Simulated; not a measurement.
## Molecular dynamics of C3H10N2Si

Input file:

```yaml
crystal:
  periodic: [false, false, false]
  atoms:
    - { symbol: C, position_ang: [1.75158, -1.75087, 1.016369] }
    - { symbol: "N", position_ang: [1.889748, -1.148346, -0.333717] }
    - { symbol: C, position_ang: [0.927056, -0.150058, -0.675043] }
    - { symbol: "N", position_ang: [0.202433, 0.433967, 0.245681] }
    - { symbol: C, position_ang: [-0.65649, 1.544256, -0.307464] }
    - { symbol: Si, position_ang: [-2.483596, 1.144675, -0.055084] }
    - { symbol: H, position_ang: [2.618041, -2.402882, 1.206012] }
    - { symbol: H, position_ang: [0.822377, -2.338571, 1.137109] }
    - { symbol: H, position_ang: [1.737433, -0.933528, 1.752387] }
    - { symbol: H, position_ang: [1.971905, -1.874162, -1.082206] }
    - { symbol: H, position_ang: [0.941948, 0.098219, -1.755143] }
    - { symbol: H, position_ang: [-0.449863, 1.755441, -1.371472] }
    - { symbol: H, position_ang: [-0.413649, 2.45992, 0.2573] }
    - { symbol: H, position_ang: [-2.822256, -0.072263, -0.752707] }
    - { symbol: H, position_ang: [-3.283455, 2.223102, -0.586548] }
    - { symbol: H, position_ang: [-2.776111, 0.9885, 1.348724] }
magnetization:
  spin_polarized: true
basis:
  gaussian: { orbitals: STO-3G }
hamiltonian:
  xc: pbe0
md:
  timestep: 0.5
  n_steps: 142
  ensemble: nvt_langevin
  temperature: 1500.0
  initial_velocities: maxwell_boltzmann
  seed: 914370
  friction: 0.005
```

Run as:

```bash
$ dft run input.yaml --threads 1 --pin off --max-ram 2048MiB --backend cpu --events-out ev --progress --plain --runs-dir out
```

It starts from a relaxed structure.

Output, in part (one step line in 3, the closing report, with atoms numbered from 0):

```
md step     0: t =     0.00 fs  T =  1406.3 K  F+E_penalty+E_count = -13951.98969905 eV  E_kin = 2.908350 eV  (27 SCF iters)
md step     3: t =     1.50 fs  T =  1222.1 K  F+E_penalty+E_count = -13951.61949328 eV  E_kin = 2.527438 eV  (31 SCF iters)
md step     6: t =     3.00 fs  T =   938.4 K  F+E_penalty+E_count = -13950.93834603 eV  E_kin = 1.940793 eV  (32 SCF iters)
md step     9: t =     4.50 fs  T =   716.9 K  F+E_penalty+E_count = -13950.47408574 eV  E_kin = 1.482621 eV  (32 SCF iters)
md step    12: t =     6.00 fs  T =   607.6 K  F+E_penalty+E_count = -13950.24707163 eV  E_kin = 1.256621 eV  (31 SCF iters)
md step    15: t =     7.50 fs  T =   617.5 K  F+E_penalty+E_count = -13950.24450723 eV  E_kin = 1.277023 eV  (31 SCF iters)
md step    18: t =     9.00 fs  T =   815.4 K  F+E_penalty+E_count = -13950.59016252 eV  E_kin = 1.686456 eV  (31 SCF iters)
md step    21: t =    10.50 fs  T =   900.9 K  F+E_penalty+E_count = -13950.82981973 eV  E_kin = 1.863285 eV  (32 SCF iters)
md step    24: t =    12.00 fs  T =   812.8 K  F+E_penalty+E_count = -13950.67972504 eV  E_kin = 1.680927 eV  (32 SCF iters)
md step    27: t =    13.50 fs  T =   755.9 K  F+E_penalty+E_count = -13950.47215120 eV  E_kin = 1.563386 eV  (31 SCF iters)
md step    30: t =    15.00 fs  T =   725.2 K  F+E_penalty+E_count = -13950.37071689 eV  E_kin = 1.499801 eV  (31 SCF iters)
md step    33: t =    16.50 fs  T =   769.0 K  F+E_penalty+E_count = -13950.35712304 eV  E_kin = 1.590400 eV  (31 SCF iters)
md step    36: t =    18.00 fs  T =   794.3 K  F+E_penalty+E_count = -13950.38399600 eV  E_kin = 1.642810 eV  (31 SCF iters)
md step    39: t =    19.50 fs  T =   890.4 K  F+E_penalty+E_count = -13950.49733960 eV  E_kin = 1.841522 eV  (32 SCF iters)
md step    42: t =    21.00 fs  T =   893.8 K  F+E_penalty+E_count = -13950.43538575 eV  E_kin = 1.848421 eV  (32 SCF iters)
md step    45: t =    22.50 fs  T =   831.6 K  F+E_penalty+E_count = -13950.30880454 eV  E_kin = 1.719834 eV  (33 SCF iters)
md step    48: t =    24.00 fs  T =   905.2 K  F+E_penalty+E_count = -13950.30425907 eV  E_kin = 1.872117 eV  (33 SCF iters)
md step    51: t =    25.50 fs  T =   870.1 K  F+E_penalty+E_count = -13950.27490480 eV  E_kin = 1.799576 eV  (33 SCF iters)
md step    54: t =    27.00 fs  T =   805.2 K  F+E_penalty+E_count = -13950.26118214 eV  E_kin = 1.665301 eV  (32 SCF iters)
md step    57: t =    28.50 fs  T =   883.2 K  F+E_penalty+E_count = -13950.43077113 eV  E_kin = 1.826603 eV  (31 SCF iters)
md step    60: t =    30.00 fs  T =   967.4 K  F+E_penalty+E_count = -13950.59862841 eV  E_kin = 2.000796 eV  (30 SCF iters)
md step    63: t =    31.50 fs  T =   731.4 K  F+E_penalty+E_count = -13950.27692195 eV  E_kin = 1.512743 eV  (30 SCF iters)
md step    66: t =    33.00 fs  T =   752.6 K  F+E_penalty+E_count = -13950.10887871 eV  E_kin = 1.556535 eV  (29 SCF iters)
md step    69: t =    34.50 fs  T =   933.0 K  F+E_penalty+E_count = -13950.36936377 eV  E_kin = 1.929563 eV  (29 SCF iters)
md step    72: t =    36.00 fs  T =  1069.6 K  F+E_penalty+E_count = -13950.58096663 eV  E_kin = 2.212171 eV  (29 SCF iters)
md step    75: t =    37.50 fs  T =  1101.1 K  F+E_penalty+E_count = -13950.52709332 eV  E_kin = 2.277247 eV  (29 SCF iters)
md step    78: t =    39.00 fs  T =  1102.8 K  F+E_penalty+E_count = -13950.43058382 eV  E_kin = 2.280714 eV  (29 SCF iters)
md step    81: t =    40.50 fs  T =  1071.3 K  F+E_penalty+E_count = -13950.26333792 eV  E_kin = 2.215548 eV  (31 SCF iters)
md step    84: t =    42.00 fs  T =   917.8 K  F+E_penalty+E_count = -13949.98145196 eV  E_kin = 1.898209 eV  (31 SCF iters)
md step    87: t =    43.50 fs  T =   844.0 K  F+E_penalty+E_count = -13949.80558335 eV  E_kin = 1.745426 eV  (31 SCF iters)
md step    90: t =    45.00 fs  T =   917.7 K  F+E_penalty+E_count = -13949.86489540 eV  E_kin = 1.898038 eV  (30 SCF iters)
md step    93: t =    46.50 fs  T =  1088.0 K  F+E_penalty+E_count = -13950.09644857 eV  E_kin = 2.250127 eV  (29 SCF iters)
md step    96: t =    48.00 fs  T =  1142.1 K  F+E_penalty+E_count = -13950.07721080 eV  E_kin = 2.362134 eV  (30 SCF iters)
md step    99: t =    49.50 fs  T =  1214.1 K  F+E_penalty+E_count = -13950.05683353 eV  E_kin = 2.510856 eV  (30 SCF iters)
md step   102: t =    51.00 fs  T =  1277.5 K  F+E_penalty+E_count = -13950.12291565 eV  E_kin = 2.642058 eV  (30 SCF iters)
md step   105: t =    52.50 fs  T =  1334.8 K  F+E_penalty+E_count = -13950.23644891 eV  E_kin = 2.760580 eV  (30 SCF iters)
md step   108: t =    54.00 fs  T =  1438.0 K  F+E_penalty+E_count = -13950.39601333 eV  E_kin = 2.974035 eV  (31 SCF iters)
md step   111: t =    55.50 fs  T =  1503.6 K  F+E_penalty+E_count = -13950.55188736 eV  E_kin = 3.109677 eV  (32 SCF iters)
md step   114: t =    57.00 fs  T =  1647.9 K  F+E_penalty+E_count = -13950.54641924 eV  E_kin = 3.408185 eV  (32 SCF iters)
md step   117: t =    58.50 fs  T =  1565.2 K  F+E_penalty+E_count = -13950.47383813 eV  E_kin = 3.237080 eV  (33 SCF iters)
md step   120: t =    60.00 fs  T =  1544.7 K  F+E_penalty+E_count = -13950.48188124 eV  E_kin = 3.194642 eV  (33 SCF iters)
md step   123: t =    61.50 fs  T =  1458.0 K  F+E_penalty+E_count = -13950.26277049 eV  E_kin = 3.015343 eV  (33 SCF iters)
md step   126: t =    63.00 fs  T =  1253.1 K  F+E_penalty+E_count = -13949.79186716 eV  E_kin = 2.591666 eV  (32 SCF iters)
md step   129: t =    64.50 fs  T =  1055.0 K  F+E_penalty+E_count = -13949.41194941 eV  E_kin = 2.181966 eV  (32 SCF iters)
md step   132: t =    66.00 fs  T =   869.0 K  F+E_penalty+E_count = -13949.20279269 eV  E_kin = 1.797146 eV  (33 SCF iters)
md step   135: t =    67.50 fs  T =   832.0 K  F+E_penalty+E_count = -13948.92857428 eV  E_kin = 1.720774 eV  (33 SCF iters)
md step   138: t =    69.00 fs  T =   814.3 K  F+E_penalty+E_count = -13948.88446492 eV  E_kin = 1.684054 eV  (32 SCF iters)
md step   141: t =    70.50 fs  T =  1081.8 K  F+E_penalty+E_count = -13949.47967790 eV  E_kin = 2.237420 eV  (32 SCF iters)
md step   142: t =    71.00 fs  T =  1118.6 K  F+E_penalty+E_count = -13949.64562637 eV  E_kin = 2.313432 eV  (30 SCF iters)
Total energy: -13949.64564871 eV, -512.6400221806 hartree
Atom 0 at     1.848853    -1.285707     1.096606 Å, force     0.903107    -0.668649    -0.986978 eV/Å
Atom 1 at     1.870381    -0.966803    -0.504336 Å, force     0.960493    -2.263245     5.560672 eV/Å
Atom 2 at     0.938187     0.095982    -0.514079 Å, force     1.877363     2.331945    -6.013884 eV/Å
Atom 3 at     0.261201     0.541338     0.448155 Å, force    -3.357920     2.558609     2.815811 eV/Å
Atom 4 at    -0.691579     1.695280     0.143214 Å, force    -3.606803    -2.235587    -2.423597 eV/Å
Atom 5 at    -2.758081     0.874914    -0.102453 Å, force     2.699823     4.219667     0.091951 eV/Å
Atom 6 at     2.857168    -1.297732     1.557452 Å, force     0.043729    -0.600904    -0.787198 eV/Å
Atom 7 at     1.310900    -2.251016     1.306836 Å, force     0.432885     0.984523    -0.277763 eV/Å
Atom 8 at     1.359409    -0.407954     1.570383 Å, force    -0.405655    -0.807179    -0.236166 eV/Å
Atom 9 at     2.859981    -0.575974    -0.607124 Å, force    -0.608729     0.194241    -0.635109 eV/Å
Atom 10 at     1.019116     0.595314    -1.528411 Å, force    -0.655621    -0.231117     0.581884 eV/Å
Atom 11 at    -0.633235     2.134567    -0.909937 Å, force     0.815490    -0.457367     1.250368 eV/Å
Atom 12 at    -0.627964     2.517661     0.879702 Å, force    -0.083174    -0.486999     0.172400 eV/Å
Atom 13 at    -3.437316     1.811994    -1.101342 Å, force     0.864921    -1.200055     1.169695 eV/Å
Atom 14 at    -3.486796     0.992628     1.141547 Å, force     0.023363    -0.289331    -0.029292 eV/Å
Atom 15 at    -2.742013    -0.425391    -0.636055 Å, force     0.096728    -1.048550    -0.252794 eV/Å
Dipole moment:     0.063542     0.252840    -0.070825 e Å
```

All steps were run. The mean temperature of the second half is 22 % below the set value. A run of 0.071 ps of so small a system gives no equilibrium averages. Limits of this set-up: minimal basis.

The same pairs are bonded in the first frame and the last. Pairs count as bonded within 1.25 times the sum of covalent radii (0.12 Å more for H–H).

Last frame:

```xyz
16
Properties=species:S:1:pos:R:3
C 1.849 -1.286 1.097
N 1.870 -0.967 -0.504
C 0.938 0.096 -0.514
N 0.261 0.541 0.448
C -0.692 1.695 0.143
Si -2.758 0.875 -0.102
H 2.857 -1.298 1.558
H 1.311 -2.251 1.307
H 1.359 -0.408 1.570
H 2.860 -0.576 -0.607
H 1.019 0.595 -1.528
H -0.633 2.135 -0.910
H -0.628 2.518 0.880
H -3.437 1.812 -1.101
H -3.487 0.993 1.141
H -2.742 -0.425 -0.636
```

Time of the run: 11 min on 1 thread of Intel(R) Xeon(R) Platinum 8375C CPU @ 2.90GHz (Ice Lake), on a shared host, peak memory 0.19 GiB.
